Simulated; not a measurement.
Reactions of `FC=[CH][GeH2][F]`.

Calculated with an electronic-structure code (gas phase, PBE0-D4/def2-TZVP geometries, no zero-point term in ΔE). CBS: MP2 limit from def2 TZ/QZ plus the TZ coupled-cluster correction, frozen cores. This one scheme is used for every species. Double bonds are as drawn, so ΔE can hold a change between cis and trans. DFT in def2-TZVPP. For Br, Ge, Se outer-core shells are correlated without core-valence functions, which leaves a few kJ/mol of doubt a bond. Scalar relativity is left out up to krypton. One conformer a species, not always the lowest.

```csv
reaction,r2SCAN-D4 (kJ/mol),ωB97X-V (kJ/mol),CCSD(T)/CBS(def2) (kJ/mol)
`F/C=[CH]\[GeH2][F]` + `BC` → `B[CH2][GeH2][F]` + `C=CF`,-10,-8,-13
`F/C=[CH]\[GeH2][F]` + propene → `C=C[CH2][GeH2][F]` + `C=CF`,6,7,3
`F/C=[CH]\[GeH2][F]` + `[AlH2][SH]` → `F/C=C/[S][AlH2]` + `[F][GeH3]`,51,58,62
`F/C=[CH]\[GeH2][F]` + silanol → `[F][GeH2][O][SiH3]` + `C=CF`,-57,-58,-57
`F/C=[CH]\[GeH2][F]` + `BCSCF` → `BC[S][GeH2][F]` + `F/C=C\CF`,-59,-57,-58
`F/C=[CH]\[GeH2][F]` + `C[SeH]` → `C[Se][GeH2][F]` + `C=CF`,-69,-64,-67
`F/C=[CH]\[GeH2][F]` → `C=CF` + `[F][GeH]`,123,119,114
`F/C=[CH]\[GeH2][F]` + HBr → `[F][GeH2][Br]` + `C=CF`,-88,-85,-82
`F/C=[CH]\[GeH2][F]` + `C[Se][AlH][OH]` → `C[Se][GeH2][F]` + `[OH][AlH]/[CH]=C/F`,22,25,28
`F/C=[CH]\[GeH2][F]` → `F[C@H]1[CH2][Ge@@H]1[F]`,91,93,94
```

Largest T1 diagnostic: 0.014, for `[F][GeH]`.

Wall-clock times of runs on species here (2 to 12 atoms): PBE0-D4/def2-TZVPP single point (22 runs), 0.5 to 4 s each; CCSD(T)/def2-TZVPP single point (22 runs), 0.89 s to 6.4 min each. They ran on 2 to 4 threads of various AMD EPYC, Arm Neoverse and Intel Xeon processors (where recorded). Some hosts were shared, and the program was a development build.
